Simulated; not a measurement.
Species: the berkelium ion Bk+. Configuration: [Rn] 5f9 7s1 (the NIST ground configuration).

All-electron calculation, scalar-relativistic Kohn-Sham, PBEsol, spin-polarised, spherical densities, point nucleus; open shells are filled with parallel spins first (spin-orbit coupling, left out, can overturn this in heavy ions). Program: a radial shooting solver on a logarithmic mesh with Libxc functionals.

Energy parts (eV):
| part | energy |
|---|---|
| total | -872662.97 |
| kinetic | 1053989.81 |
| electron-nucleus | -2234385.44 |
| Hartree | 321684.40 |
| exchange-correlation | -13951.75 |

Orbitals (lengths in bohr, moments of r in powers of bohr; r(90%) holds 90 % of the orbital's charge):
1s up: occ. 1; eigenvalue (eV) -132336.4; r(90%) 0.0234
1s down: occ. 1; eigenvalue (eV) -132336.4; r(90%) 0.0234
2s up: occ. 1; eigenvalue (eV) -25261.88; r(90%) 0.0827
2s down: occ. 1; eigenvalue (eV) -25261.85; r(90%) 0.0827
2p up: occ. 3; eigenvalue (eV) -20542.23; r(90%) 0.0819
2p down: occ. 3; eigenvalue (eV) -20542.20; r(90%) 0.0819
3s up: occ. 1; eigenvalue (eV) -6489.176; r(90%) 0.200
3s down: occ. 1; eigenvalue (eV) -6488.586; r(90%) 0.200
3p up: occ. 3; eigenvalue (eV) -5196.832; r(90%) 0.213
3p down: occ. 3; eigenvalue (eV) -5196.210; r(90%) 0.212
3d up: occ. 5; eigenvalue (eV) -4173.710; r(90%) 0.200
3d down: occ. 5; eigenvalue (eV) -4173.215; r(90%) 0.200
4s up: occ. 1; eigenvalue (eV) -1707.461; r(90%) 0.420
4s down: occ. 1; eigenvalue (eV) -1707.057; r(90%) 0.420
4p up: occ. 3; eigenvalue (eV) -1286.691; r(90%) 0.460
4p down: occ. 3; eigenvalue (eV) -1286.340; r(90%) 0.460
4d up: occ. 5; eigenvalue (eV) -897.5223; r(90%) 0.487
4d down: occ. 5; eigenvalue (eV) -897.1330; r(90%) 0.487
4f up: occ. 7; eigenvalue (eV) -496.4654; r(90%) 0.495
4f down: occ. 7; eigenvalue (eV) -495.8770; r(90%) 0.495
5s up: occ. 1; eigenvalue (eV) -392.7633; r(90%) 0.847
5s down: occ. 1; eigenvalue (eV) -390.9133; r(90%) 0.845
5p up: occ. 3; eigenvalue (eV) -259.5722; r(90%) 0.967
5p down: occ. 3; eigenvalue (eV) -257.2045; r(90%) 0.965
5d up: occ. 5; eigenvalue (eV) -128.8683; r(90%) 1.15
5d down: occ. 5; eigenvalue (eV) -126.0631; r(90%) 1.15
6s up: occ. 1; eigenvalue (eV) -62.1342; r(90%) 1.88
6s down: occ. 1; eigenvalue (eV) -59.4801; r(90%) 1.90
6p up: occ. 3; eigenvalue (eV) -31.1321; r(90%) 2.43
6p down: occ. 3; eigenvalue (eV) -29.0976; r(90%) 2.46
5f up: occ. 7; eigenvalue (eV) -11.1901; r(90%) 1.99
7s up: occ. 1; eigenvalue (eV) -9.7122; r(90%) 5.14
7s down: occ. 0; eigenvalue (eV) -8.4501; r(90%) 5.23
5f down: occ. 2; eigenvalue (eV) -8.4280; r(90%) 2.08

The highest occupied level is 5f down at -8.428 eV. The configuration is held as typed, so some empty levels lie below it. The density falls to 0.001 e/bohr^3 at r = 4.42 bohr. For comparison, the ionisation energy in NIST's Atomic Spectra Database is 11.9 eV (semi-empirical). In exact Kohn-Sham theory the highest level is minus the ionisation energy, but local and semilocal functionals leave it too shallow, through self-interaction and a potential that decays too fast; potentials with the right tail come closer.

Run time: the run behind this took 0.4 s of wall time on one thread (processor not recorded).
